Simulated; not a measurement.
Relaxation of CH2AlFN (6 atoms, charge 0, multiplicity 2), to a largest force component of 0.015 eV/Å in at most 40 steps.

The calculation used an electronic-structure code, UHF/def2-SVP.

```xyz
6
Properties=species:S:1:pos:R:3:forces:R:3
N -0.493 1.419 -0.999 -0.59 0.96 0.70
C -0.007 0.324 -0.773 0.56 -1.02 -0.34
Al 0.221 -0.797 0.843 -0.47 1.04 -0.21
F -0.404 -0.075 2.183 -0.07 -0.01 0.37
H -0.549 1.896 -1.891 0.31 -0.56 -0.21
H 0.845 -2.171 1.106 0.26 -0.41 -0.30
```

Where does it end, and by what steps?

The run converged. After 19 steps the energy has fallen by 0.400 eV; N1 moved furthest, 0.54 Å.

| step | energy less start (eV) | largest force component (eV/Å) | accepted |
| --- | --- | --- | --- |
| 0 | 0.0000 | 1.043 | yes |
| 1 | -0.1291 | 0.720 | yes |
| 2 | -0.1670 | 0.450 | yes |
| 3 | -0.1798 | 0.778 | yes |
| 4 | -0.1970 | 0.187 | yes |
| 5 | -0.2166 | 0.638 | yes |
| 6 | -0.1359 | 2.826 | no |
| 7 | -0.2529 | 0.683 | yes |
| 8 | -0.2827 | 0.839 | yes |
| 9 | -0.3447 | 0.405 | yes |
| 10 | -0.3456 | 0.477 | yes |
| 11 | -0.3105 | 1.378 | no |
| 12 | -0.3724 | 0.908 | yes |
| 13 | -0.3671 | 0.846 | no |
| 14 | -0.3887 | 0.510 | yes |
| 15 | -0.3948 | 0.197 | yes |
| 16 | -0.3987 | 0.168 | yes |
| 17 | -0.3994 | 0.081 | yes |
| 18 | -0.3996 | 0.038 | yes |
| 19 | -0.3997 | 0.013 | yes |

```xyz
6
Properties=species:S:1:pos:R:3
N -0.021 1.465 -1.265
C -0.111 0.572 -0.446
Al 0.150 -0.667 0.967
F -0.551 -0.304 2.417
H -0.751 1.550 -1.966
H 0.896 -2.019 0.763
```

Run time: 39 s on 1 thread of Arm Neoverse V1, on a shared host, peak memory 0.14 GiB.
